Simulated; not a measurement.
Pa I, configuration [Rn] 5f2 6d1 7s2.

Method: scalar-relativistic Kohn-Sham, r2SCAN, spin-polarised, spherical densities, finite nucleus; open shells are filled with parallel spins first (spin-orbit coupling, left out, can overturn this in heavy ions); meta-GGA in the generalised Kohn-Sham scheme; Fermi nuclear charge, rms radius 5.6995 fm; computed with a radial shooting solver on a logarithmic mesh with Libxc functionals.

Energy parts (eV):
part                       energy
total                  -739981.89
kinetic                 865378.43
electron-nucleus      -1868811.18
Hartree                 276049.11
exchange-correlation    -12598.25

Orbitals (lengths in bohr, moments of r in powers of bohr):
orbital,occ.,eigenvalue (eV),<1/r>
1s up,1,-113017.3,120.2
1s down,1,-113017.3,120.2
2s up,1,-21079.86,28.35
2s down,1,-21079.85,28.35
2p up,3,-17585.29,23.82
2p down,3,-17585.28,23.82
3s up,1,-5316.462,10.47
3s down,1,-5316.247,10.47
3p up,3,-4339.910,9.190
3p down,3,-4339.687,9.191
3d up,5,-3473.923,8.528
3d down,5,-3473.749,8.528
4s up,1,-1353.057,4.558
4s down,1,-1352.938,4.558
4p up,3,-1032.688,4.027
4p down,3,-1032.604,4.027
4d up,5,-702.9062,3.635
4d down,5,-702.8059,3.635
4f up,7,-352.1723,3.285
4f down,7,-351.9765,3.285
5s up,1,-299.1264,2.033
5s down,1,-298.4418,2.036
5p up,3,-201.2090,1.759
5p down,3,-200.2339,1.763
5d up,5,-95.5098,1.455
5d down,5,-94.2053,1.459
5f up,2,-2.7029,0.8549
5f down,0,-1.0636,0.8500
6s up,1,-47.3343,0.8673
6s down,1,-45.9227,0.8646
6p up,3,-23.7286,0.6923
6p down,3,-22.3754,0.6912
6d up,1,-2.7352,0.4019
6d down,0,-1.5918,0.3761
7s up,1,-4.4951,0.3079
7s down,1,-3.8483,0.2855
7p up,0,-1.1381,0.2132
7p down,0,-0.8259,0.2116

The highest occupied level is 5f up at -2.703 eV. The electron density at the nucleus is 6.295e+06 e/bohr^3 (large components only). Spin moment in Bohr magnetons: 3. The spin density at the nucleus is 15.01 e/bohr^3 (1s 0.20, 2s -0.59, 3s -4.86, 4s 6.76, 5s -23.66, 6s 9.86, 7s 27.31). Summed over all electrons, <r^2> = 107.5 bohr^2, which gives a Langevin (diamagnetic) susceptibility term of -85.2 x 10^-6 cm^3/mol. For comparison, the ionisation energy in NIST's Atomic Spectra Database is 5.9 eV (semi-empirical). In exact Kohn-Sham theory the highest level is minus the ionisation energy, but local and semilocal functionals leave it too shallow, through self-interaction and a potential that decays too fast; potentials with the right tail come closer. The density falls to 0.001 e/bohr^3 at r = 5.45 bohr.

Timing: the run behind this took 0.48 s of wall time on one thread (processor not recorded).
